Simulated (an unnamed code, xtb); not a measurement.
Pulling on the O5–H6 bond in FGaH4O (SMILES O.[F][GaH2]) (multiplicity 1 held, fragments rigid). Energies count from the point at 0.974 Å.
Geometry at that point (charge 0, multiplicity 1):
```xyz
7

Ga     0.35456    -0.41926    -0.04570
H      0.62778    -1.19265     1.27827
H      1.26664    -0.18702    -1.29555
F     -1.41405    -0.28321    -0.43271
O      0.03842     1.62799     0.61154
H     -0.90847     1.59972     0.38588
H      0.44161     2.30195     0.05002
```

Active spaces are followed from a long bond inwards. Curves can end on different states.

Frozen-core correlation. Filled d and f shells under p-block atoms count as core.

The values were computed with the unnamed code; xtb for the GFN methods. Each number belongs to the level named beside it. The GFN methods have no spin term and hold the electronic entropy of 300 K.

Energies in kJ/mol.

| R (Å) | GFN2-xTB | SC-NEVPT2 on CASSCF(4,3)/cc-pVDZ | FIC-MRCISD on CASSCF(4,3)/cc-pVDZ | FIC-MRCISD+Q on CASSCF(4,3)/cc-pVDZ |
|---|---|---|---|---|
| 0.779 | 129 | 161 | 148 | 150 |
| 0.876 | 23 | 37 | 29 | 30 |
| 0.974 | 0 | 0 | 0 | 0 |
| 1.071 | 15 | 14 | 18 | 18 |
| 1.169 | 48 | 53 | 60 | 59 |
| 1.315 | 109 | 130 | 139 | 137 |
| 1.461 | 171 | 212 | 220 | 218 |
| 1.704 | 264 | 336 | 338 | 337 |
| 1.948 | 337 | 433 | 426 | 427 |
| 2.240 | 400 | 502 | 486 | 491 |
| 2.629 | 455 | 531 | 512 | 518 |
| 3.116 | 494 | 534 | 514 | 521 |

Doubts at one or more of the structures used: active orbitals that take no part (SC-NEVPT2 on CASSCF(4,3)/cc-pVDZ, FIC-MRCISD on CASSCF(4,3)/cc-pVDZ, FIC-MRCISD+Q on CASSCF(4,3)/cc-pVDZ).
